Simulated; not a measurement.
Ac27+, configuration [Kr] 4d10 4f14 5s2.

All-electron calculation, scalar-relativistic Kohn-Sham, PBE, spin-polarised, spherical densities, finite nucleus; Fermi nuclear charge, rms radius 5.6697 fm. Program: a radial shooting solver on a logarithmic mesh with Libxc functionals.

Energy parts (hartree):
| part | energy |
|---|---|
| total | -25382.7172 |
| kinetic | 29475.8655 |
| electron-nucleus | -62252.2524 |
| Hartree | 7811.1579 |
| exchange-correlation | -417.4882 |

Orbitals (lengths in bohr, moments of r in powers of bohr):
orbital,occ.,eigenvalue (hartree),<r>,<r^4>
1s,2,-3958.947,0.01433,2.334e-07
2s,2,-752.6359,0.06019,0.00003243
2p,6,-636.7369,0.05560,0.00002858
3s,2,-206.9998,0.1551,0.001143
3p,6,-174.4958,0.1585,0.001330
3d,10,-144.8459,0.1439,0.001020
4s,2,-70.16118,0.3354,0.02291
4p,6,-59.42358,0.3586,0.03077
4d,10,-48.12868,0.3703,0.03762
4f,14,-36.01446,0.3637,0.04044
5s,2,-32.46292,0.6546,0.3081

The highest occupied level is 5s at -883.36 eV. Summed over all electrons, <r^2> = 6.310 bohr^2, which gives a Langevin (diamagnetic) susceptibility term of -5 x 10^-6 cm^3/mol.

Timing: the calculation behind this took 0.21 s on one thread (processor not recorded).
